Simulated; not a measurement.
Saddle point of CH7BN2, closed shell (CH₇BN₂ ([CH3][NH][BH][NH2]) → CH₅N ([CH3][NH2]) + BNH₂ ([BH][NH]) (still joined by a long B–N bond); bonds formed: N2–H5; bonds broken: N4–H5; bonds weakened to dative contacts: B1–N2), PBE0-D4/def2-TZVP structure:

B1  (0.432, -1.098, 0.264)
N2  (-0.248, 0.295, 0.482)
C3  (-1.005, 0.889, -0.614)
N4  (1.727, -0.698, 0.344)
H5  (1.007, 0.443, 0.535)
H6  (-0.172, -2.114, 0.083)
H7  (-0.737, 0.394, 1.365)
H8  (-1.933, 0.345, -0.810)
H9  (-1.246, 1.932, -0.400)
H10  (-0.393, 0.857, -1.517)
H11  (2.568, -1.247, 0.268)
(Å)

Energies are electronic, without zero-point energy. Barriers and step energies count from the start structure reached by relaxing down the imaginary mode; all methods use the PBE0-D4 structures, on which another method's saddle can fall below an end. Basis: def2-TZVPP, with def2-QZVPP for the basis limit; cores frozen in the correlated methods. B3LYP uses VWN-RPA correlation. Extrapolation: Hartree–Fock as exp(−7.88 √X), correlation as X^−2.97.

| method | barrier (eV) | step energy (eV) |
| --- | --- | --- |
| SPW92 | 2.184 | 1.894 |
| PBE-D4 | ? | 1.832 |
| BLYP-D4 | 2.403 | 1.823 |
| r2SCAN-D4 | 2.456 | 1.905 |
| B97M-V | 2.592 | 1.910 |
| PBE0-D4 | 2.487 | 1.946 |
| B3LYP-D4 | 2.556 | 1.926 |
| r2SCAN0-D4 | 2.587 | 1.986 |
| BHLYP-D4 | 2.788 | 2.048 |
| CAM-B3LYP-D4 | 2.611 | 1.983 |
| wB97X-V | 2.592 | 1.960 |
| wB97M-V | 2.548 | 1.915 |
| B2PLYP | 2.542 | 1.897 |
| PBE-QIDH | ? | 1.963 |
| RPA on PBE | ? | 1.789 |
| HF | 3.145 | 2.158 |
| MP2 | 2.460 | 1.855 |
| CCSD | 2.633 | 1.904 |
| CCSD(T) | 2.515 | 1.840 |

**Question.** Fill in the withheld barriers. (To be estimated.)

**Answer.** Computed: RPA on PBE 2.456; PBE-D4 2.293; PBE-QIDH 2.563 eV. Each is the energy of the saddle less that of the start structure, by the same method.

For comparison, the barrier by CCSD(T) at an estimated basis limit (MP2 extrapolated from triple and quadruple zeta, plus CCSD(T) − MP2 in triple zeta) is 2.531 eV.

No T1 diagnostic of these runs exceeds 0.015.

Labels in which every atom is bracketed show which atoms are joined, not bond orders.

For scale, one of the runs: CCSD(T)/def2-TZVPP, 222 basis functions, launched by `dft run in.yaml --threads 4 --pin off --events-out ev --progress --plain --max-ram 9574MiB`. The run took 58 s on 4 CPU threads of an Arm Neoverse V1 (shared host), with 3.7 GiB of host memory at its peak.
